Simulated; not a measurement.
A set of 12 reactions (ligand exchange), with CCSD(T)/CBS values in kJ/mol:

```tsv
reaction	ΔE
`[SiH3]O[Si]1(Cl)CO1` + `[OH][GeH3]` → `[SiH3][O][GeH3]` + `O[Si]1(Cl)CO1`	1.1
`[NH2][GeH]([F])[SiH3]` + `O[Si]S` → `[SiH3]O[Si]S` + `[NH2][GeH2][F]`	-87.9
`N[SiH](F)OCF` + `N[SiH](N)F` → `N[Si@H](F)N[Si@H](N)F` + `OCF`	28.8
`FBB(F)F` + `OBO` → `OBOBF` + `FBF`	-162.2
`C[O][Mg][SH]` + H–F → `C[O][Mg][F]` + H₂S	-41.8
`C=CBB(C)F` + `CC(=O)O` → `CB(F)OC(C)=O` + `BC=C`	-138.2
`O[B](F)[InH2]` + CH₃SH → `CSB(O)F` + `[InH3]`	-77.9
`COB(F)Cl` + CH₃SH → `CSB(F)Cl` + CH₃OH	65.3
`[SiH3][GeH2][SH]` + `[OH][Ga]([Cl])[Cl]` → `[SiH3][O][Ga]([Cl])[Cl]` + `[SH][GeH3]`	-78.3
`O=C=[N][SnH3]` + `OCS` → `SC[O][SnH3]` + `N=C=O`	10.0
`C=N[SiH](N)[SiH3]` + `[NH2][Mg][OH]` → `[NH2][Mg][O][SiH3]` + `C=N[SiH2]N`	-129.6
`C[N](C)[Sn]([F])([F])[F]` + `O[SiH3]` → `[F][Sn]([F])([F])[O][SiH3]` + `CNC`	-19.1
```

Isolated molecules relaxed with PBE0-D4/def2-TZVP; ΔE leaves out vibrations. CCSD(T)/CBS adds triple-zeta CCSD(T) − MP2 to the extrapolated MP2 energy (def2 sets, frozen cores). This one scheme is used for every species. Functionals use def2-TZVPP. B3LYP here is the variant with VWN-RPA as its local correlation; programs differ in this. def2 core potentials past Kr. For Ga, Ge, In, Mg, Sn outer-core shells are correlated without core-valence functions, which leaves a few kJ/mol of doubt a bond. Scalar relativity is left out up to krypton. Each species was taken in one conformer, which may not be the lowest.

Problem. Give the mean, mean absolute and largest difference (level minus CCSD(T)/CBS, kJ/mol) for: PBE-D4, r2SCAN-D4, PBE0-D4, B3LYP-D4, ωB97X-V, ωB97M-V, r2SCAN, HF/def2-TZVPP, MP2/def2-TZVPP, SCS-MP2/def2-TZVPP, CCSD/def2-TZVPP, SCS-MP2/def2-QZVPP, HF/CBS(def2), CCSD/CBS(def2). (Estimate.)

Solution. The calculation gave: 
```tsv
level	mean	mean absolute	largest
PBE-D4	6.9	11.7	30.4
r2SCAN-D4	-0.5	4.0	-9.0
PBE0-D4	4.5	7.3	20.6
B3LYP-D4	-0.5	2.7	-7.9
ωB97X-V	0.2	2.9	-6.7
ωB97M-V	-0.9	1.8	-4.5
r2SCAN	-0.3	4.1	-8.2
HF/def2-TZVPP	-7.6	17.5	-29.8
MP2/def2-TZVPP	-2.6	3.9	-8.1
SCS-MP2/def2-TZVPP	-3.7	5.7	-12.4
CCSD/def2-TZVPP	-0.7	3.5	9.1
SCS-MP2/def2-QZVPP	-3.9	5.6	-12.5
HF/CBS(def2)	-8.9	19.4	-32.9
CCSD/CBS(def2)	-0.4	2.3	4.7
```

The largest T1 diagnostic in the set is 0.018, for `N=C=O` (customary mark 0.02).

CCSD(T)/CBS is a level of theory with its own doubt, and the functionals carry their triple-zeta basis error, so these figures describe this set and don't rank the functionals.

Wall-clock times of runs on species here (2 to 14 atoms): PBE-D4/def2-TZVPP single point (47 runs), 0.2 to 13 s each on 2 to 8 threads, plus one NVIDIA H100 GPU for 3 of the runs; B97M-V/def2-TZVPP single point (38 runs), 0.45 to 17 s each on 2 to 8 threads, plus one NVIDIA H100 GPU for one of the runs; MP2/def2-QZVPP single point (35 runs), 2.5 to 36 s each on 2 to 8 threads, plus one NVIDIA H100 GPU for 3 of the runs; PBE0-D4/def2-TZVP vibrational analysis (38 runs), 1.2 s to 3.5 min each on 2 to 8 threads, plus one NVIDIA H100 GPU for one of the runs. They ran on various AMD EPYC, Arm Neoverse and Intel Xeon processors (where recorded). Some hosts and some GPUs were shared, and the program was a development build.
